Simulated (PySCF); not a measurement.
Species: C₅H₇AlClN.
SMILES: `[AlH3-][n+]1ccc(Cl)cc1`

The closed-shell SCF was solved with PySCF and density fitting under several settings on one GFN2-xTB geometry (grid level 2 and gas phase unless stated).

| settings | basis functions | SCF cycles | E (Eh) | HOMO (eV) | LUMO (eV) | dipole (D) |
| --- | --- | --- | --- | --- | --- | --- |
| BHandHLYP/IGLO-II, start guess sap | 244 | 28 | -951.9836 | -8.39 | -1.23 | 5.92 |
| HCTH407/def2-SVPD, IEF-PCM methanol, level shift 0.1 Eh | 227 | 10 | -951.8132 | -6.67 | -2.85 | 6.92 |

Question: Estimate the rows for these settings: (1) PW91/pcSseg-0; (2) PBE0/pcseg-1, energy threshold 1e-08 Eh.

Answer: 
```json
{"settings": "PW91/pcSseg-0", "basis functions": "94", "SCF cycles": "15", "E (Eh)": "-950.6657", "HOMO (eV)": "-6.20", "LUMO (eV)": "-3.34", "dipole (D)": "6.01"}
{"settings": "PBE0/pcseg-1, energy threshold 1e-08 Eh", "basis functions": "155", "SCF cycles": "9", "E (Eh)": "-951.4730", "HOMO (eV)": "-7.24", "LUMO (eV)": "-2.38", "dipole (D)": "5.68"}
```

Question: Over all rows, what range does the HOMO–LUMO gap span?

Answer: From 2.86 eV (PW91/pcSseg-0) to 7.16 eV (BHandHLYP/IGLO-II, start guess sap). The functional of the narrowest has no exact exchange, that of the widest 50 % exact exchange.

Question: And the dipole moment?

Answer: From 5.68 D (PBE0/pcseg-1, energy threshold 1e-08 Eh) to 6.92 D (HCTH407/def2-SVPD, IEF-PCM methanol, level shift 0.1 Eh); the largest is 1.22 times the smallest, and the median is 5.96 D.

Whole jobs, the steps after the SCF included, on Arm Neoverse V1, one thread, on a shared host:

| settings | work after the SCF | wall time | peak memory |
| --- | --- | --- | --- |
| BHandHLYP/IGLO-II, start guess sap | spin–spin couplings from 13 perturbed nuclei, spin–dipole term for 1 of them | 83 s | 1.0 GiB |
| HCTH407/def2-SVPD, IEF-PCM methanol, level shift 0.1 Eh | 12 singlets by TDA, 5 Tamm–Dancoff triplets, polarisability | 29 s | 0.97 GiB |
| PW91/pcSseg-0 | shieldings, ring-centre shieldings | 14 s | 0.55 GiB |
| PBE0/pcseg-1, energy threshold 1e-08 Eh | 25 singlets by full TDDFT, polarisability | 31 s | 0.78 GiB |

Cycle counts include a coarse-grid stage where the run had one. Geometry: GFN2-xTB; no vibrations or thermal averaging.
